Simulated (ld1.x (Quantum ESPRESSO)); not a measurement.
# Am (Z = 95): ultrasoft pseudisation with PBE, fully relativistic reference atom.

ld1.x (Quantum ESPRESSO) 7.5 input, shortened:

```
&input
   title='Am', zed=95., rel=2, dft='PBE', iswitch=3,
   config='[Rn] 5f7 6d0 7s2 7p0', rel_dist='average'
 /
 &inputp
   pseudotype=3, tm=.true., lloc=-1, rcloc=2.15,
   nlcc=.true., rcore=1.05,
   which_augfun='PSQ', rmatch_augfun=1.10
 /
8
7S  1  0   2.00   0.00  2.60  3.05  0.0
7S  1  0   0.00   2.70  2.60  3.05  0.0
6P  2  1   6.00   0.00  2.35  3.20  0.0
7P  3  1   0.00   0.00  2.35  3.20  0.0
6D  3  2   0.00   0.00  3.10  4.20  0.0
6D  3  2   0.00   0.60  3.10  4.20  0.0
5F  4  3   7.00   0.00  1.20  1.55  0.0
5F  4  3   0.00   1.25  1.20  1.55  0.0
 &test
   configts(1)='5f7 6p6 6d0 7s2 7p0'
 /
```

Open shells are filled in proportion to 2j + 1 (rel_dist='average').

All-electron outer shells of the reference configuration (PBE, scalar-relativistic, ld1.x):

```json
{"shell": "5d", "level (eV)": "-111.16", "outermost node (bohr)": "0.41", "outermost maximum (bohr)": "0.75"}
{"shell": "6s", "level (eV)": "-50.82", "outermost node (bohr)": "0.73", "outermost maximum (bohr)": "1.26"}
{"shell": "6p", "level (eV)": "-22.86", "outermost node (bohr)": "0.83", "outermost maximum (bohr)": "1.52"}
{"shell": "7s", "level (eV)": "-3.88", "outermost node (bohr)": "1.66", "outermost maximum (bohr)": "3.43"}
{"shell": "5f", "level (eV)": "-2.53", "outermost node (bohr)": "0.41", "outermost maximum (bohr)": "0.96"}
{"shell": "6d", "level (eV)": "-1.18", "outermost node (bohr)": "1.01", "outermost maximum (bohr)": "2.45"}
{"shell": "7p", "level (eV)": "-0.94", "outermost node (bohr)": "2.15", "outermost maximum (bohr)": "5.12"}
```

(1) Does the generator finish with these settings?

## Answers

(1) No. ld1.x (Quantum ESPRESSO) 7.5 stopped with "chargeps: negative rho": the pseudo-density turned negative during the self-consistent test, most likely because a state had been found with a wrong node count and its wave set to zero before. Before that it printed "Warning: n=1, l=0 expected 0 nodes, found 1".

The run behind this lasted 2.1 s of wall time on one thread (processor not recorded).
